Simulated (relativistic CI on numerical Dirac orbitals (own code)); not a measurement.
**Level scheme of At LII**

Computed by Dirac-Coulomb-Breit CI, orbitals from a KLI potential per configuration, a model potential for QED, unscaled Slater integrals (own radial code, finite nucleus).

Configuration list (outside the closed core [Ar] 3d10): 4s2 4p4, 4s 4p5, 4s2 4p3 4d, 4p6, 4s2 4p3 4f, 4s 4p4 4d, 4s 4p4 4f, 4p5 4d, 4s2 4p2 4d 4f, 4s 4p3 4d2, 4p5 4f, 4p4 4d2, 4p3 4d3, 4p3 4d2 4f. Double excitations out of closed p, d and f shells are left out; levels of such configurations are missing from the list, as are those of other unlisted configurations, and high levels can miss mixing partners.

The lowest level is 4s2 4p4 3P_2, with 68 % of that term; Hund's rules for 4s2 4p4 give 3P with J = 2, in agreement.

| No. | Configuration | Term | J | E (10³ cm⁻¹) | % | Next component (%) | Landé g |
| --- | --- | --- | --- | --- | --- | --- | --- |
| 1 | 4s2 4p4 | 3P | 2 | 0.0 | 68 | 31 1D | 1.336 |
| 2 | 4s2 4p4 | 1S | 0 | 100.1 | 64 | 36 3P |  |
| 3 | 4p3(2P°) 4d | 3D° | 2 | 1544.6 | 32 | 30 3F° | 1.045 |
| 4 | 4p3(2P°) 4d | 3P° | 0 | 1573.1 | 62 | 26 5D° |  |
| 5 | 4p3(2P°) 4d | 3D° | 1 | 1581.3 | 32 | 28 3P° | 1.114 |
| 6 | 4s2 4p4 | 3P | 1 | 1585.5 | 99 |  | 1.494 |
| 7 | 4p3(2P°) 4d | 3F° | 3 | 1585.8 | 28 | 21 3G° | 1.096 |
| 8 | 4s2 4p4 | 1D | 2 | 1630.1 | 68 | 31 3P | 1.150 |
| 9 | 4p3(2P°) 4d | 3F° | 4 | 1898.3 | 50 | 26 5D° | 1.256 |
| 10 | 4p3(2D°) 4d | 3D° | 2 | 1933.7 | 33 | 29 3P° | 1.246 |
| 11 | 4p3(2P°) 4d | 3D° | 3 | 2046.5 | 41 | 20 1F° | 1.200 |
| 12 | 4p3(4S°) 4d | 3D° | 1 | 2082.3 | 36 | 30 3P° | 1.052 |
| 13 | 4s 4p5 | 3P° | 2 | 2642.5 | 90 | 3 4s2 4p3 4d 3D° | 1.479 |
| 14 | 4s 4p5 | 1P° | 1 | 2769.3 | 50 | 35 3P° | 1.176 |
| 15 | 4p3(2D°) 4d | 3F° | 2 | 3080.4 | 44 | 29 5D° | 1.034 |
| 16 | 4p3(2D°) 4d | 3D° | 1 | 3080.5 | 45 | 41 5D° | 0.995 |
| 17 | 4p3(4S°) 4d | 5D° | 0 | 3085.6 | 53 | 26 1S° |  |
| 18 | 4p3(2D°) 4d | 3G° | 3 | 3119.9 | 32 | 31 3F° | 1.079 |
| 19 | 4p3(2D°) 4d | 3G° | 4 | 3160.9 | 50 | 37 1G° | 1.050 |
| 20 | 4p3(2P°) 4d | 3F° | 2 | 3225.1 | 66 | 23 1D° | 0.809 |
| 21 | 4s2 4p4 | 3P | 0 | 3255.0 | 63 | 36 1S |  |
| 22 | 4p3(2D°) 4d | 3D° | 3 | 3310.8 | 43 | 23 1F° | 1.195 |
| 23 | 4p3(2D°) 4d | 3P° | 2 | 3324.8 | 34 | 28 3D° | 1.267 |
| 24 | 4p3(2D°) 4d | 3S° | 1 | 3339.5 | 37 | 32 3P° | 1.512 |
| 25 | 4p3(2D°) 4d | 3D° | 3 | 3415.6 | 53 | 23 5D° | 1.299 |
| 26 | 4p3(4S°) 4d | 5D° | 4 | 3419.3 | 52 | 22 3G° | 1.300 |
| 27 | 4p3(2P°) 4d | 3D° | 1 | 3420.2 | 44 | 35 1P° | 0.873 |
| 28 | 4p3(2D°) 4d | 3F° | 4 | 3477.2 | 70 | 28 1G° | 1.178 |
| 29 | 4p3(4S°) 4d | 3D° | 1 | 3493.1 | 41 | 26 1P° | 0.946 |
| 30 | 4p3(2D°) 4d | 3G° | 5 | 3495.8 | 99 |  | 1.193 |
| 31 | 4p3(2D°) 4d | 1S° | 0 | 3497.4 | 51 | 45 3P° |  |
| 32 | 4p3(2P°) 4d | 3D° | 2 | 3574.9 | 44 | 39 3P° | 1.281 |
| 33 | 4p3(2P°) 4d | 1F° | 3 | 3610.2 | 37 | 31 3F° | 1.120 |
| 34 | 4p3(4S°) 4d | 3D° | 2 | 3655.3 | 42 | 22 1D° | 1.086 |
| 35 | 4p3(2D°) 4d | 3S° | 1 | 3667.8 | 36 | 30 1P° | 1.312 |
| 36 | 4p3(2D°) 4d | 1F° | 3 | 3706.1 | 44 | 23 3D° | 1.086 |
| 37 | 4p3(2D°) 4f | 3G | 3 | 3722.6 | 31 | 31 3F | 0.978 |
| 38 | 4p3(2D°) 4d | 3P° | 2 | 3726.2 | 42 | 35 1D° | 1.245 |
| 39 | 4p3(2P°) 4f | 3F | 2 | 3763.7 | 37 | 22 3D | 0.914 |
| 40 | 4p3(2P°) 4f | 3G | 4 | 3779.3 | 29 | 21 3F | 1.105 |
| 41 | 4p3(2P°) 4f | 3D | 1 | 3785.6 | 55 | 25 5F | 0.472 |
| 42 | 4p3(2P°) 4f | 3D | 3 | 3869.6 | 33 | 32 3F | 1.161 |
| 43 | 4p3(2P°) 4f | 3G | 5 | 3874.1 | 50 | 26 5F | 1.206 |
| 44 | 4p3(2P°) 4f | 3F | 4 | 3910.5 | 42 | 27 1G | 1.108 |
| 45 | 4p3(4S°) 4f | 3F | 2 | 3954.9 | 27 | 27 1D | 1.025 |
| 46 | 4s 4p4(3P)<4P> 4d | 5D | 2 | 4155.9 | 37 | 23 3D | 1.433 |
| 47 | 4s 4p4(3P)<4P> 4d | 5P | 1 | 4172.8 | 43 | 22 5D | 1.842 |
| 48 | 4s 4p4(3P)<4P> 4d | 5D | 3 | 4188.5 | 39 | 18 3D | 1.338 |
| 49 | 4s 4p4(3P)<4P> 4d | 3F | 4 | 4236.8 | 33 | 30 5F | 1.247 |
| 50 | 4s 4p5 | 3P° | 0 | 4252.2 | 86 | 5 4s2 4p3 4d 3P° |  |
| 51 | 4s 4p4(1S)<2S> 4d | 3D | 1 | 4336.0 | 70 | 8 5P | 0.784 |
| 52 | 4s 4p5 | 3P° | 1 | 4363.9 | 53 | 37 1P° | 1.300 |
| 53 | 4s 4p4(3P)<2P> 4d | 3P | 0 | 4365.4 | 74 | 22 5D |  |
| 54 | 4s 4p4(1S)<2S> 4d | 3D | 2 | 4396.6 | 48 | 19 1D | 1.154 |
| 55 | 4s 4p4(1D)<2D> 4d | 3G | 3 | 4419.3 | 31 | 28 3F | 0.997 |
| 56 | 4s 4p4(3P)<2P> 4d | 3D | 2 | 4419.6 | 30 | 28 3F | 1.030 |
| 57 | 4s 4p4(1S)<2S> 4d | 3D | 1 | 4428.2 | 39 | 21 3P | 0.768 |
| 58 | 4s 4p4(3P)<4P> 4d | 5F | 5 | 4489.6 | 70 | 28 3G | 1.331 |
| 59 | 4s 4p4(3P)<4P> 4d | 3F | 4 | 4495.9 | 50 | 38 5D | 1.326 |
| 60 | 4s 4p4(3P)<4P> 4d | 3P | 0 | 4622.9 | 64 | 30 1S |  |
| 61 | 4s 4p4(3P)<4P> 4d | 3P | 1 | 4636.7 | 44 | 18 1P | 1.553 |
| 62 | 4s 4p4(3P)<4P> 4d | 3D | 3 | 4664.9 | 43 | 22 3F | 1.253 |
| 63 | 4s 4p4(1S)<2S> 4d | 3D | 3 | 4716.7 | 47 | 18 1F | 1.275 |
| 64 | 4s 4p4(3P)<4P> 4d | 3P | 2 | 4741.0 | 30 | 21 3D | 1.313 |
| 65 | 4s 4p4(3P)<2P> 4d | 3F | 4 | 4747.2 | 53 | 20 1G | 1.179 |
| 66 | 4s 4p4(1S)<2S> 4d | 1D | 2 | 4806.5 | 38 | 24 3D | 1.058 |
| 67 | 4s 4p4(3P)<2P> 4d | 3D | 3 | 4811.7 | 54 | 16 3F | 1.271 |
| 68 | 4s 4p4(3P)<2P> 4d | 3P | 1 | 4859.3 | 35 | 30 3D | 1.025 |
| 69 | 4p3(2P°) 4d | 3P° | 0 | 4865.1 | 66 | 16 5D° |  |
| 70 | 4p3(2P°) 4d | 3P° | 1 | 4887.1 | 33 | 28 3D° | 1.164 |

Energies count from the lowest computed level; ° marks odd parity. Percentages are summed over parent terms; the parents shown are those of the largest component, closed shells are left out there, and <> holds an intermediate term.

The mean weight of the leading LS term, summed over parents, in these 70 levels is 48 %, and that of the leading jj configuration (from the same eigenvectors) 95 %, so jj coupling describes them better and the LS labels are nominal.

At this charge energies of transitions that change n are usually good to better than 1 %, and those within a shell (Δn = 0) to a few per cent.

LS names give the leading component of a level, which can be under half, so a name can repeat, a term be missing and a line seem to break the LS rules.

Run time: the run behind this took 1.7 s of wall time on one thread of Intel Xeon 6975P-C (Granite Rapids). The host was shared with other jobs, which can slow a run.
